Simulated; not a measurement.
Reactions of C$_{2}$HCl$_{2}$FGe (`C#[C][Ge]([F])([Cl])[Cl]`).

Program: an electronic-structure code. Geometries: PBE0-D4/def2-TZVP. ΔE: electronic, gas phase. CCSD(T)/CBS adds triple-zeta CCSD(T) − MP2 to the extrapolated MP2 energy (def2 sets, frozen cores). This one scheme is used for every species, atoms too. For atomizations the MP2-based limit and the directly extrapolated one differ by several kJ/mol either way, and by 10 to 25 for some Ge, Se and Sn compounds, so smaller differences from it don't rank the levels. No spin–orbit coupling; open shells (•) take unrestricted orbitals. Spin–orbit coupling would lower the free atoms: a little for C, Cl, F; clearly for Ge. def2 core potentials past Kr. For Ge, I outer-core shells are correlated without core-valence functions, so the limit isn't a true one: a few kJ/mol of doubt a bond, and 10 to 20 or more in all where bonds break to atoms. Scalar relativity is left out up to krypton. Each species was taken in one conformer, which may not be the lowest.

Task: Order these by ΔE at CCSD(T)/CBS, lowest first. (Estimate.)
A. `C#[C][Ge]([F])([Cl])[Cl]` + `C#C` → `C#[C][Ge]([Cl])([Cl])[C]#C` + H–F
B. `C#[C][Ge]([F])([Cl])[Cl]` + H–F → `C#[C][Ge]([F])([F])[Cl]` + HCl
C. `C#[C][Ge]([F])([Cl])[Cl]` + H₂O → `[OH][Ge]([F])([Cl])[Cl]` + `C#C`
D. `C#[C][Ge]([F])([Cl])[Cl]` + H–F → `[F][Ge]([F])([Cl])[Cl]` + `C#C`
E. `C#[C][Ge]([F])([Cl])[Cl]` + HCl → `[F][Ge]([Cl])([Cl])[Cl]` + `C#C`
F. `C#[C][Ge]([F])([Cl])[Cl]` + HCl → `C#[C][Ge]([Cl])([Cl])[Cl]` + H–F
G. `C#[C][Ge]([F])([Cl])[Cl]` + HI → `[F][Ge]([Cl])([Cl])[I]` + `C#C`
H. `C#[C][Ge]([F])([Cl])[Cl]` → 2 C• + 2 Cl• + F• + Ge• + H•

Result: G (-61.8 kJ/mol), E (-47.8 kJ/mol), D (-36.1 kJ/mol), C (-20.9 kJ/mol), F (-10.9 kJ/mol), B (+9.5 kJ/mol), A (+40.2 kJ/mol), H (+2727.0 kJ/mol).

Largest T1 diagnostic: 0.013, for `C#C`.

Wall times of runs on species here (2 to 9 atoms): PBE0-D4/def2-TZVP relaxation (13 runs), 0.65 to 36 s each on 2 to 4 threads, plus one NVIDIA H100 GPU for 2 of the runs; PBE0-D4/def2-TZVP vibrational analysis (13 runs), 0.8 s to 4.7 min each on 2 to 4 threads, plus one NVIDIA H100 GPU for 2 of the runs. They ran on various AMD EPYC and Arm Neoverse processors (where recorded). Some hosts and some GPUs were shared, and the program was a development build.
